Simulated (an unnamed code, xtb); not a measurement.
One start, two levels: Ge(CH3)4, start shape: tetrahedral.

```xyz
17

Ge     0.0000     0.0000     0.0000
C      0.6285     1.3323     1.4024
H      0.7952     0.8147     2.3471
H      1.5588     1.7952     1.0733
H     -0.1311     2.1018     1.5394
C     -0.3107     0.9666    -1.7624
H     -0.0850     2.0261    -1.6409
H      0.3380     0.5430    -2.5290
H     -1.3519     0.8496    -2.0629
C     -1.7359    -0.8634     0.6149
H     -2.3369    -1.1310    -0.2541
H     -1.5116    -1.7609     1.1913
H     -2.2906    -0.1615     1.2377
C      1.4181    -1.4356    -0.2550
H      1.3811    -1.8055    -1.2796
H      2.4032    -1.0131    -0.0570
H      1.2308    -2.2584     0.4349
```
Charge 0, spin multiplicity 1.

With GFN2-xTB in xtb the first stationary point (first-order saddle, 106i cm⁻¹; tetrahedral at Ge) lies 2.24 kcal/mol below the start; after following the imaginary mode down by a further 0.64 kcal/mol, the intended bonds are there, in a shape that is tetrahedral; point group Td.

**Question.** What does PBE0/def2-TZVP, restricted as run in the unnamed code give from the same start?

**Answer.** The same connectivity: the first stationary point (first-order saddle, 126i cm⁻¹; tetrahedral at Ge) lies 4.47 kcal/mol below the start; after following the imaginary mode down by a further 0.93 kcal/mol, the intended bonds are there, in a shape that is tetrahedral; point group Td.
Bonds (Å): Ge1–C2 1.961, Ge1–C6 1.961, Ge1–C10 1.961, Ge1–C14 1.961, C2–H3 1.092, C2–H4 1.092, C2–H5 1.092, C6–H7 1.092, C6–H8 1.092, C6–H9 1.092, C10–H11 1.092, C10–H12 1.092, C10–H13 1.092, C14–H15 1.092 (the first ones only); angles (°): C2–Ge1–C6 109.5, C2–Ge1–C10 109.5, C2–Ge1–C14 109.5, C6–Ge1–C10 109.5, C6–Ge1–C14 109.5, C10–Ge1–C14 109.5, Ge1–C2–H3 110.7, Ge1–C2–H4 110.7, Ge1–C2–H5 110.7, H3–C2–H4 108.2, H3–C2–H5 108.2, H4–C2–H5 108.2, Ge1–C6–H7 110.7, Ge1–C6–H8 110.7 (the first ones only).  Bonds are judged by distance (1.2 times the sum of covalent radii, 1.32 for bridging hydrogen, 1.5 where pieces are held stiffly; atoms across a flat four-ring of two O, N, S or halogen bridges, and doubly bridged s-block atoms, are not joined).
